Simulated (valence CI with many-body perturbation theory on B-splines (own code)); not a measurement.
E1 line list for Md¹⁸⁺

Calculated by relativistic CI+MBPT: five valence electrons over a frozen Dirac-Fock core [Xe] 4f14 5d10, radial functions for each j: 7 s, 7 p, 7 d, 7 f, 4 g, 2 h, with the one-electron correlation potential Σ1, the two-electron term Σ2, the three-electron term Σ3, Breit, model QED; selected CI, second order for the rest, scaled by the run's own slope (own B-spline code, finite nucleus).

No measured levels were compared; by estimate terms of the open shell hold to a few per cent of their energy, and close levels can change places; configurations with another count of f electrons can be misplaced by thousands of cm⁻¹. Among the levels kept, up to 1400 cm⁻¹ of a level comes from second order outside the variational space, and about a tenth of that is noise between levels of different J, which matters for small intervals.

Lines 1 to 50 of 500 in falling wavelength, among levels below 301640 cm⁻¹, chosen from the strongest by gf and those to the six lowest levels. Wavelengths and rates use the calculated energies, so an error of 2000 cm⁻¹ moves a line at 561.3 Å by 1.1 % and its rate by three times that or more. Electric multipoles are in the length gauge, E1 and E2 with the static RPA response of the core. Weak lines are less certain than strong ones. Lines between different terms over intervals too small for the method are left out, as are lines whose strength nearly cancels. Where a level lies close to another of its J and parity, the split of strength between their lines is uncertain. The highest levels of a list are the least certain.

Levels are named by their leading jj configuration (3d3/2^4 stands for four electrons in 3d with j = 3/2), which in mixed levels can hold well under half, so a name can repeat and another be missing. Letters in brackets count levels of one name in rising energy.

```
λ vac (Å)                                Upper                               Lower   A (s⁻¹)  log gf  Branch %
    561.3   (5f5/2^2 5f7/2 6s 6p1/2) J=9/2 [a]  (5f5/2 5f7/2 6s^2 6p1/2) J=7/2 [a]  1.12e+07   -2.28       2.8
    560.8        (5f5/2^3 5f7/2 6s) J=15/2 [b]         (5f5/2 5f7/2^2 6s^2) J=15/2  7.80e+06   -2.23      50.5
    549.8      (5f5/2^2 5f7/2^2 6s) J=19/2 [a]         (5f5/2 5f7/2^2 6s^2) J=17/2  9.07e+06   -2.09     100.0
    545.0                   (5f5/2^4 6s) J=3/2                (5f5/2^3 6s^2) J=5/2  7.44e+06   -2.88      12.5
    543.3         (5f5/2^3 5f7/2 6s) J=9/2 [a]      (5f5/2^2 5f7/2 6s^2) J=7/2 [a]  1.65e+07   -2.14      48.7
    540.5        (5f5/2^3 5f7/2 6s) J=13/2 [c]     (5f5/2 5f7/2^2 6s^2) J=11/2 [a]  1.75e+07   -1.97      62.7
    532.2   (5f5/2^2 5f7/2 6s 6p1/2) J=9/2 [b]  (5f5/2 5f7/2 6s^2 6p1/2) J=7/2 [b]  1.42e+07   -2.22       1.4
    529.7      (5f5/2^2 5f7/2^2 6s) J=17/2 [a]         (5f5/2 5f7/2^2 6s^2) J=15/2  8.09e+06   -2.21      43.4
    527.4        (5f5/2^3 5f7/2 6s) J=11/2 [c]     (5f5/2^2 5f7/2 6s^2) J=11/2 [b]  1.92e+07   -2.02      44.3
    523.2         (5f5/2^3 5f7/2 6s) J=9/2 [a]          (5f5/2^2 5f7/2 6s^2) J=9/2  8.95e+06   -2.43      26.3
    521.9      (5f5/2^2 5f7/2^2 6s) J=15/2 [d]               (5f7/2^3 6s^2) J=15/2  1.03e+07   -2.17      23.2
    521.6            (5f5/2 5f7/2^3 6s) J=11/2      (5f5/2 5f7/2^2 6s^2) J=9/2 [d]  1.32e+07   -2.19       6.7
    516.7         (5f5/2^3 5f7/2 6s) J=9/2 [c]      (5f5/2 5f7/2^2 6s^2) J=9/2 [a]  1.44e+07   -2.24      15.0
    516.6         (5f5/2^3 5f7/2 6s) J=7/2 [b]      (5f5/2^2 5f7/2 6s^2) J=5/2 [a]  1.66e+07   -2.28      38.6
    515.9      (5f5/2^2 5f7/2^2 6s) J=17/2 [d]               (5f7/2^3 6s^2) J=15/2  1.72e+07   -1.91      37.7
    514.4             (5f5/2^3 6s 6p1/2) J=1/2          (5f5/2^2 6s^2 6p1/2) J=3/2  6.57e+07   -2.28       2.5
    510.9                   (5f5/2^4 6s) J=3/2                (5f5/2^3 6s^2) J=3/2  3.44e+07   -2.27      57.9
    505.6         (5f5/2^3 5f7/2 6s) J=9/2 [c]     (5f5/2^2 5f7/2 6s^2) J=11/2 [b]  1.92e+07   -2.13      20.0
    501.3                   (5f5/2^4 6s) J=5/2                (5f5/2^3 6s^2) J=3/2  6.02e+07   -1.87      71.9
    498.9         (5f5/2^3 6s 6p1/2) J=9/2 [c]      (5f5/2 5f7/2^2 6s^2) J=9/2 [a]  1.47e+07   -2.26       1.1
    496.1         (5f5/2^3 5f7/2 6s) J=7/2 [d]      (5f5/2 5f7/2^2 6s^2) J=9/2 [a]  3.07e+07   -2.04      12.1
    492.8      (5f5/2^2 5f7/2^2 6s) J=17/2 [e]         (5f5/2 5f7/2^2 6s^2) J=17/2  1.54e+07   -1.99       1.4
    492.3      (5f5/2^2 5f7/2^2 6s) J=13/2 [c]     (5f5/2 5f7/2^2 6s^2) J=11/2 [a]  1.45e+07   -2.13      36.5
    491.1       (5f5/2^2 5f7/2^2 6s) J=7/2 [n]  (5f5/2 5f7/2 6s^2 6p1/2) J=7/2 [b]  2.77e+07   -2.10       2.6
    490.8         (5f5/2^3 5f7/2 6s) J=7/2 [c]      (5f5/2^2 5f7/2 6s^2) J=5/2 [a]  1.91e+07   -2.26      27.1
    490.3         (5f5/2^3 6s 6p1/2) J=9/2 [a]     (5f5/2^2 5f7/2 6s^2) J=11/2 [a]  1.22e+07   -2.36       2.4
    490.0        (5f5/2^3 5f7/2 6s) J=11/2 [b]          (5f5/2^2 5f7/2 6s^2) J=9/2  5.49e+06   -2.63      28.1
    487.5      (5f5/2^2 5f7/2^2 6s) J=11/2 [d]      (5f5/2 5f7/2^2 6s^2) J=9/2 [b]  1.81e+07   -2.11      24.6
    486.3      (5f5/2^2 5f7/2^2 6s) J=11/2 [k]                (5f7/2^3 6s^2) J=9/2  1.75e+07   -2.13       5.7
    482.8            (5f5/2^3 6s 6p1/2) J=11/2         (5f5/2^2 5f7/2 6s^2) J=13/2  1.03e+07   -2.36       0.6
    482.3      (5f5/2^2 5f7/2^2 6s) J=11/2 [j]     (5f5/2 5f7/2 6s^2 6p1/2) J=11/2  2.10e+07   -2.06       8.7
    479.3      (5f5/2^2 5f7/2^2 6s) J=13/2 [d]     (5f5/2 5f7/2^2 6s^2) J=11/2 [a]  2.73e+07   -1.88       3.6
    479.2        (5f5/2^3 5f7/2 6s) J=11/2 [d]      (5f5/2 5f7/2^2 6s^2) J=9/2 [b]  1.30e+07   -2.27       1.5
    478.7        (5f5/2^3 5f7/2 6s) J=11/2 [c]          (5f5/2^2 5f7/2 6s^2) J=9/2  1.36e+07   -2.25      31.3
    478.0      (5f5/2^2 5f7/2^2 6s) J=11/2 [e]     (5f5/2 5f7/2^2 6s^2) J=11/2 [a]  1.89e+07   -2.11       2.7
    477.9       (5f5/2^2 5f7/2^2 6s) J=5/2 [a]      (5f5/2^2 5f7/2 6s^2) J=3/2 [b]  2.59e+07   -2.27       7.9
    476.7  (5f5/2^2 5f7/2 6s 6p1/2) J=13/2 [a]     (5f5/2^2 5f7/2 6s^2) J=11/2 [b]  1.40e+07   -2.17       1.7
    476.4      (5f5/2^2 5f7/2^2 6s) J=15/2 [f]         (5f5/2 5f7/2^2 6s^2) J=17/2  1.77e+07   -2.02       2.5
    475.3       (5f5/2^2 5f7/2^2 6s) J=9/2 [e]      (5f5/2 5f7/2^2 6s^2) J=7/2 [a]  1.76e+07   -2.22       9.0
    474.8         (5f5/2^3 5f7/2 6s) J=3/2 [a]                (5f5/2^3 6s^2) J=3/2  1.68e+07   -2.64      50.2
    473.6       (5f5/2^2 5f7/2^2 6s) J=9/2 [b]      (5f5/2^2 5f7/2 6s^2) J=7/2 [b]  2.27e+07   -2.12      20.0
    473.4         (5f5/2^3 5f7/2 6s) J=7/2 [d]      (5f5/2^2 5f7/2 6s^2) J=7/2 [b]  6.71e+07   -1.74      26.4
    473.2         (5f5/2^3 5f7/2 6s) J=5/2 [e]      (5f5/2^2 5f7/2 6s^2) J=7/2 [b]  5.23e+07   -1.98      36.1
    472.2      (5f5/2^2 5f7/2 6s 6p1/2) J=17/2         (5f5/2 5f7/2^2 6s^2) J=17/2  7.09e+07   -1.37       4.3
    470.3      (5f5/2^2 5f7/2^2 6s) J=13/2 [h]     (5f5/2 5f7/2 6s^2 6p1/2) J=11/2  1.88e+07   -2.06       1.8
    470.3      (5f5/2^2 5f7/2^2 6s) J=11/2 [i]      (5f5/2 5f7/2^2 6s^2) J=9/2 [c]  2.59e+07   -1.99       4.7
    468.9      (5f5/2^2 5f7/2^2 6s) J=11/2 [i]     (5f5/2 5f7/2^2 6s^2) J=11/2 [b]  1.70e+07   -2.17       3.1
    468.8         (5f5/2^3 5f7/2 6s) J=5/2 [a]                (5f5/2^3 6s^2) J=3/2  1.81e+07   -2.45      42.8
    468.6       (5f5/2^2 5f7/2^2 6s) J=9/2 [f]      (5f5/2 5f7/2^2 6s^2) J=7/2 [a]  1.61e+07   -2.28      12.2
    468.3         (5f5/2^3 5f7/2 6s) J=7/2 [c]                (5f5/2^3 6s^2) J=5/2  4.65e+06   -2.91       6.6
```

Run time: the calculation behind this took 27 min of wall time on one thread of Intel Xeon at 2.3 GHz. The host was shared with other jobs, which can slow a run.
